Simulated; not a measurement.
All-electron atom: the bohrium ion Bh+ in [Rn] 5f14 6d4 7s2.

Calculated with a radial shooting solver on a logarithmic mesh with Libxc functionals: scalar-relativistic Kohn-Sham, exchange-only LDA, spin-polarised, spherical densities, point nucleus; open shells are filled with parallel spins first (spin-orbit coupling, left out, can overturn this in heavy ions).

Energy parts (eV):
| part | energy |
|---|---|
| total | -1130286.74 |
| kinetic | 1458541.15 |
| electron-nucleus | -2979862.20 |
| Hartree | 407220.11 |
| exchange | -16185.80 |

Orbitals (lengths in bohr, moments of r in powers of bohr; <r^-3> diverges for s and p1/2):
orbital  occ.  eigenvalue (eV)      <r^2>    <r^-3>
1s up       1        -170675.5  0.0001634         -
1s down     1        -170675.5  0.0001634         -
2s up       1        -33987.88   0.002394         -
2s down     1        -33987.79   0.002394         -
2p up       3        -26207.61   0.002398     93390
2p down     3        -26207.52   0.002398     93390
3s up       1        -8986.444    0.01551         -
3s down     1        -8986.406    0.01551         -
3p up       3        -6899.524    0.01809     24100
3p down     3        -6899.486    0.01809     24100
3d up       5        -5534.500    0.01534      2256
3d down     5        -5534.438    0.01534      2256
4s up       1        -2498.361    0.06965         -
4s down     1        -2498.284    0.06965         -
4p up       3        -1823.194    0.08645      6845
4p down     3        -1823.118    0.08645      6845
4d up       5        -1303.497    0.09320     599.9
4d down     5        -1303.410    0.09319     599.9
4f up       7        -802.0649    0.08555     140.3
4f down     7        -801.9847    0.08555     140.3
5s up       1        -619.5784     0.2739         -
5s down     1        -619.4095     0.2739         -
5p up       3        -397.9222     0.3642      1888
5p down     3        -397.7632     0.3641      1887
5d up       5        -213.2015     0.4784     142.5
5d down     5        -213.0120     0.4777     142.6
5f up       7         -44.3038     0.8228     21.43
5f down     7         -43.7694     0.8074     21.67
6s up       1        -107.0476      1.232         -
6s down     1        -105.9955      1.218         -
6p up       3         -52.7234      1.996     321.8
6p down     3         -50.7403      1.957     332.1
6d up       4         -13.0081      4.877     11.74
6d down     0         -10.2990      5.230     11.66
6f up       0          -0.9001      286.1  0.002361
6f down     0          -0.8930      297.9  0.001228
7s up       1         -15.0965      7.929         -
7s down     1         -12.7079      8.712         -
7p up       0          -6.8025      16.51     31.04
7p down     0          -5.6295      19.89     22.49

The highest occupied level is 7s down at -12.708 eV. Spin moment in Bohr magnetons: 4. The density falls to 0.001 e/bohr^3 at r = 4.40 bohr.

Timing: the run behind this took 0.46 s of wall time on one thread (processor not recorded).
